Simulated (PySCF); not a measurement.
B(Cl)(Me)2(OH2) (C2H8BClO), SMILES CB(C)Cl.O (of its parts, which are bonded in the computed structure), neutral, multiplicity 1.

Coordinates come from a PBE0-D3(BJ)/def2-SVP optimisation. The structure was generated by enumeration; whether it is a known compound was not checked.

These are TDA-M06-2X/def2-SVPD (PySCF) values and carry that method's errors.

Vertical excitations. The molecule is in vacuum.

Computed excitation energies, oscillator strengths and character:
| state | energy (eV) | λ (nm) | f | main pairs |
|---|---|---|---|---|
| S1 | 6.48 | 191 | 0.026 | HOMO→LUMO 96 % |
| S2 | 7.11 | 174 | 0.064 | HOMO−1→LUMO 93 % |
| S3 | 7.75 | 160 | 0.017 | HOMO−2→LUMO 90 % |
| S4 | 7.94 | 156 | 0.000 | HOMO−3→LUMO 89 % |
| S5 | 8.10 | 153 | 0.054 | HOMO→LUMO+1 80 % |
| S6 | 8.22 | 151 | 0.033 | HOMO→LUMO+2 87 % |
| S7 | 8.50 | 146 | 0.000 | HOMO→LUMO+3 48 %, HOMO→LUMO+4 24 %, HOMO→LUMO+1 12 % |
| S8 | 8.61 | 144 | 0.004 | HOMO−1→LUMO+2 82 % |
| S9 | 8.73 | 142 | 0.025 | HOMO−1→LUMO+1 50 %, HOMO−1→LUMO+3 34 % |
| S10 | 8.82 | 141 | 0.036 | HOMO→LUMO+6 43 %, HOMO→LUMO+4 17 %, HOMO→LUMO+10 10 %, HOMO−1→LUMO+2 7 % |
| T1 | 6.47 | 192 | 0 | HOMO→LUMO 95 % |
| T2 | 6.95 | 178 | 0 | HOMO−1→LUMO 89 % |
| T3 | 7.66 | 162 | 0 | HOMO−2→LUMO 84 % |
| T4 | 7.87 | 158 | 0 | HOMO−3→LUMO 84 % |
Triplets are in the Tamm–Dancoff approximation.
